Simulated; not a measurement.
Reactions of `CBNBN`.

Calculated with an electronic-structure code (gas phase, PBE0-D4/def2-TZVP geometries, no zero-point term in ΔE). CCSD(T)/CBS adds triple-zeta CCSD(T) − MP2 to the extrapolated MP2 energy (def2 sets, frozen cores). This one scheme is used for every species. Functionals use def2-TZVPP. For Ge, Se outer-core shells are correlated without core-valence functions, which leaves a few kJ/mol of doubt a bond. Scalar relativity is left out up to krypton. Each species was taken in one conformer, which may not be the lowest.

```
                                                        reaction  PBE0-D4 (kJ/mol)  HF/CBS(def2) (kJ/mol)  CCSD(T)/CBS(def2) (kJ/mol)
                         `CBNBN` + `CC(C)F` → `CBC(C)F` + `CNBN`               176                    181                         183
`CBNBN` + `[CH3][Al]([Cl])[Cl]` → `N[BH][Al]([Cl])[Cl]` + `CBNC`               164                    182                         172
                           `CBNBN` + `COC=O` → `CBOC=O` + `CNBN`                11                      3                          10
             `CBNBN` + `[CH3][AlH2]` → `[CH3][AlH][BH]N` + `CBN`               105                    128                         110
                                   `CBNBN` + H₂S → `CBS` + `NBN`                23                     34                          30
       `CBNBN` + `[GeH3][CH]=[Se]` → `N[BH][GeH3]` + `CBNC=[Se]`                47                     69                          67
                               `CBNBN` + `CCO` → `CBOCC` + `NBN`               -26                    -32                         -27
                                   `CBNBN` + H₂S → `NBS` + `CBN`                 5                     19                          11
                                 `CBNBN` + `BC` → `CBBC` + `NBN`               129                    143                         139
                       `CBNBN` + `CC1C=C1` → `NBC1C=C1` + `CBNC`               106                    116                         108
```

Largest T1 diagnostic: 0.017, for `CBNC=[Se]`.

Wall-clock times of runs on species here (3 to 14 atoms): PBE0-D4/def2-TZVPP single point (25 runs), 0.25 to 6 s each; PBE0-D4/def2-TZVP relaxation (25 runs), 0.6 s to 2.1 min each; CCSD(T)/def2-TZVPP single point (25 runs), 0.3 s to 11 min each; PBE0-D4/def2-TZVP vibrational analysis (24 runs), 2.9 s to 7.5 min each. They ran on 2 to 4 threads of various AMD EPYC, Arm Neoverse and Intel Xeon processors (where recorded). Some hosts were shared, and the program was a development build.
